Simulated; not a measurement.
Reactions of C$_{2}$H$_{8}$OSi$_{2}$ (`[SiH3]C[SiH]1CO1`).

Program: an electronic-structure code. Geometries: PBE0-D4/def2-TZVP. ΔE: electronic, gas phase. CCSD(T)/CBS is the MP2 limit (def2-TZVPP, def2-QZVPP) plus CCSD(T) − MP2 in def2-TZVPP, frozen cores. This one scheme is used for every species. Functionals use def2-TZVPP. Elements past krypton have def2 core potentials. For Sn outer-core shells are correlated without core-valence functions, which leaves a few kJ/mol of doubt a bond. Each species was taken in one conformer, which may not be the lowest.

```tsv
reaction	CCSD(T)/CBS(def2) (kJ/mol)
`[SiH3]C[SiH]1CO1` + `O=C[SiH](O)Cl` → `O=C[SiH](Cl)O[SiH3]` + `C[SiH]1CO1`	?
`[SiH3]C[SiH]1CO1` + `FCS` → `S[SiH]1CO1` + `FCC[SiH3]`	?
`[SiH3]C[SiH]1CO1` + `NN[SiH3]` → `[SiH3]N[SiH]1CO1` + `NC[SiH3]`	-157
`[SiH3]C[SiH]1CO1` → `O/C=C/[SiH2][SiH3]`	62
`[SiH3]C[SiH]1CO1` → `COC1[SiH2][SiH2]1`	195
`[SiH3]C[SiH]1CO1` + `SS` → `SS[SiH]1CO1` + `C[SiH3]`	-56
`[SiH3]C[SiH]1CO1` + `B[SiH2]N` → `B[SiH2]N[SiH3]` + `C[SiH]1CO1`	-51
`[SiH3]C[SiH]1CO1` + `F[SiH2][BH][SnH3]` → `[SnH3][SiH]1CO1` + `F[SiH2]BC[SiH3]`	-34
`[SiH3]C[SiH]1CO1` → `C1C[SiH2][SiH2]O1`	?
`[SiH3]C[SiH]1CO1` → `C=CO[SiH2][SiH3]`	-5
```

(1) Fill in the missing values. (An estimate is asked.)

Largest T1 diagnostic: 0.015, for `[SnH3][SiH]1CO1`.

Results:

(1) The calculation gave: `[SiH3]C[SiH]1CO1` + `O=C[SiH](O)Cl` → `O=C[SiH](Cl)O[SiH3]` + `C[SiH]1CO1`: -99.9 kJ/mol; `[SiH3]C[SiH]1CO1` + `FCS` → `S[SiH]1CO1` + `FCC[SiH3]`: -59.8 kJ/mol; `[SiH3]C[SiH]1CO1` → `C1C[SiH2][SiH2]O1`: -88.7 kJ/mol.

Wall times of runs on species here (4 to 13 atoms): PBE0-D4/def2-TZVPP single point (22 runs), 0.65 to 5.5 s each; MP2/def2-QZVPP single point (20 runs), 7 to 35 s each; PBE0-D4/def2-TZVP relaxation (22 runs), 2.9 to 73 s each; PBE0-D4/def2-TZVP vibrational analysis (18 runs), 11 s to 3.8 min each. They ran on 2 to 4 threads of various AMD EPYC, Arm Neoverse and Intel Xeon processors (where recorded). Some hosts were shared, and the program was a development build.
